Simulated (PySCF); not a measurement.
# Removing the step error of a finite difference

System: H2Br3NSi, singlet, at a GFN2-xTB geometry, atoms displaced at random by about 0.03 Å a coordinate. Level: HF/STO-3G, gradient run with PySCF. Sums are taken with unrounded values, so a last digit can differ.

Central differences of the energy along x of atom 3 gave a gradient component of -0.000251 Eh/bohr at step 0.05 and 0.000003 Eh/bohr at step 0.2 (atomic units).

### Question
Extrapolate to zero step.

### Answer
The leading error of a symmetric difference goes as h², so A(h) = A0 + c h². Then c = (0.000003 - (-0.000251))/(0.2² - 0.05²) = 0.00678 (atomic units) and A0 = -0.000251 - c × 0.05² = -0.000268 Eh/bohr. The analytic value from the same program and level is -0.000268 Eh/bohr: the smaller step missed it by 0.000017, the extrapolation by 0.000000.
